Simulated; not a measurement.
The numbers below are computed, except where a source is named.
At+, 84 electrons, occupied as [Hg] 6p4 (the NIST ground configuration). Level of theory: scalar-relativistic Kohn-Sham, SCAN, spin-unpolarised, spherical densities, finite nucleus; meta-GGA in the generalised Kohn-Sham scheme; Fermi nuclear charge, rms radius 5.5391 fm (a radial shooting solver on a logarithmic mesh with Libxc functionals).

Normalised radial functions P(r) = r R(r), r in bohr:

```
   r/bohr * 5s (the largest magnitude, 1.36, reaches the edge; | marks zero)
0.0007987                             | *
  0.00125                             |  *
 0.001972                             |  *
 0.003112                             |   *
  0.00487                             |    *
 0.007684                             |    *
  0.01203                             |  *
  0.01898                            *|
  0.02994                       *     |
  0.04686                      *      |
  0.07393                             |*
   0.1167                             |          *
   0.1826                             |*
   0.2881              *              |
   0.4509                             |   *
   0.7114                             |                          *
    1.122                             |              *
    1.757                             | *
    2.772                             *
    4.373                             *
    6.844                             *
```

5s: eigenvalue -198.66 eV, 4 radial nodes at r = 0.0176, 0.0716, 0.185, 0.426 bohr, <r> = 0.790 bohr, 90 % of the charge inside 1.12 bohr.

The run behind this took 0.21 s (wall time) on one thread (processor not recorded).
